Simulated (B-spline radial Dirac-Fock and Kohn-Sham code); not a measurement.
Compton profile of U²⁵⁺

System: the U²⁵⁺ ion, configuration [Kr] 4d10 4f14 5s2 5p5.

Model: the impulse approximation on Dirac-Fock densities. Program: a radial atomic solver. pz is in atomic units of momentum; subshell profiles are per electron, for a selection of subshells; open shells are spread over both j values by their weights.

```csv
pz,J total,J 3p1/2,J 4p3/2,J 5s1/2,J 5p3/2
1.5,3.525,0.0339,0.0783,0.119,0.135
2.1,3.273,0.0339,0.0764,0.0720,0.110
3,2.870,0.0338,0.0703,0.0341,0.0614
4.2,2.461,0.0334,0.0557,0.0270,0.0216
6,2.000,0.0318,0.0296,0.0184,0.0150
8.4,1.381,0.0278,0.00958,0.00470,0.00747
12,0.7892,0.0189,0.00586,0.00334,0.00168
17,0.4237,0.00792,0.00358,0.000868,0.00124
23,0.2263,0.00229,0.000843,0.000342,0.000302
33,0.09719,0.00124,0.000393,0.000194,0.000110
46,0.04075,0.000978,0.000256,2.91e-05,7.47e-05
65,0.01569,0.000393,7.18e-05,1.05e-05,2.11e-05
```

Question: What is the peak value J(0), and which subshell contributes most to it?

Answer: J(0) = 3.813. The 5p3/2 subshell gives the largest part, 13 %.

Mean momentum ⟨p⟩ by subshell (a.u.): 1s1/2 111, 2s1/2 39.6, 2p1/2 51.3, 2p3/2 41.3, 3s1/2 19.6, 3p1/2 23.4, 3p3/2 20.4, 3d3/2 24.5, 3d5/2 23.6, 4s1/2 10.5, 4p1/2 11.9, 4p3/2 10.6, 4d3/2 12.0, 4d5/2 11.6, 4f5/2 12.8, 4f7/2 12.6, 5s1/2 5.81, 5p1/2 6.33, 5p3/2 5.87.

Values without a named source are computed, but for edge energies of neutral atoms, which are taken from tables.
